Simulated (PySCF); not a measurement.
# Deuteron quadrupole couplings in `CC(C)[C@@H](C)[C@@H](C)O`

Compound: C7H16O.
Atom-mapped SMILES: `[CH3:1][CH:2]([CH3:3])[C@@H:4]([CH3:5])[C@@H:6]([CH3:7])[OH:8]` (hydrogens: H9, H10, H11 on C1; H12 on C2; H13, H14, H15 on C3; H16 on C4; H17, H18, H19 on C5; H20 on C6; H21, H22, H23 on C7; H24 on O8)

Structure used (PBE0-D3(BJ)/def2-SVP), in Å, numbered top down from 1:
```xyz
24
C7H16O angstrom
C     -1.9030   -1.0529    0.8661
C     -1.3336   -0.2052   -0.2678
C     -1.8120    1.2397   -0.1512
C      0.1973   -0.3663   -0.4020
C      0.7159    0.2380   -1.7036
C      0.9956    0.1308    0.8200
C      2.3985   -0.4563    0.8917
O      1.0377    1.5387    0.9106
H     -1.5807   -2.1039    0.7897
H     -1.5944   -0.6771    1.8549
H     -3.0037   -1.0382    0.8483
H     -1.7497   -0.6140   -1.2082
H     -1.4736    1.8566   -0.9972
H     -2.9128    1.2768   -0.1391
H     -1.4360    1.7123    0.7674
H      0.3779   -1.4558   -0.4540
H      1.7810    0.0145   -1.8692
H      0.1618   -0.1615   -2.5665
H      0.5921    1.3327   -1.7247
H      0.4572   -0.1880    1.7271
H      2.9172   -0.0703    1.7812
H      2.9981   -0.1817    0.0079
H      2.3743   -1.5550    0.9506
H      1.5251    1.8686    0.1480
```

Level: PBE0/pcSseg-1 (PySCF, non-relativistic); Q(2H) = 0.00286 b; rigid geometry, the same for H and D, with no vibrational averaging.

Problem. Rank these positions by the coupling χzz of a deuteron there, largest first.
A. H24 (hydroxyl hydrogen)
B. H19 (methyl hydrogen)
C. H16 (methine hydrogen)

Solution. A (314 kHz), B (195 kHz), C (186 kHz).

Problem. What are Vzz, η and χzz (234.96 MHz × Q × Vzz) at all hydrogens?

Solution. 
```tsv
atom	bonded to	bond length (Å)	Vzz (au)	η	χzz (kHz)
H9	C1	1.102	0.2914	0.02	196
H10	C1	1.102	0.2902	0.02	195
H11	C1	1.101	0.2926	0.02	197
H12	C2	1.107	0.2766	0.01	186
H13	C3	1.100	0.2950	0.03	198
H14	C3	1.101	0.2923	0.02	196
H15	C3	1.099	0.2896	0.04	195
H16	C4	1.106	0.2773	0.01	186
H17	C5	1.101	0.2931	0.01	197
H18	C5	1.101	0.2933	0.02	197
H19	C5	1.102	0.2902	0.01	195
H20	C6	1.102	0.2773	0.04	186
H21	C7	1.100	0.2931	0.01	197
H22	C7	1.103	0.2895	0.03	195
H23	C7	1.101	0.2922	0.02	196
H24	O8	0.963	0.4670	0.14	314
```

Problem. Average by the element that carries the hydrogen.

Solution. on C: 194 kHz over 15 positions, mean bond length 1.102 Å; on O: 314 kHz over 1 position, mean bond length 0.963 Å.

Problem. Give the 2H NMR doublet splittings at H21 for a magnetic field along the z, y and x axes of the gradient: 3χ/2, 3χ(1 + η)/4, 3χ(1 − η)/4.

Solution. With |χ| = 196.9 kHz and η = 0.013: 295, 150 and 146 kHz, to first order and without motion.

One conformer (not necessarily the lowest) at the PBE0-D3(BJ)/def2-SVP geometry, without solvent, vibrations or thermal averaging. The basis is small and wasn't made for field gradients, so the couplings can be 20 % off.

Time and hardware: the PBE0/pcSseg-1 NMR shielding run behind this (24 atoms in its input) took 48 s of wall time on one thread (processor not recorded).
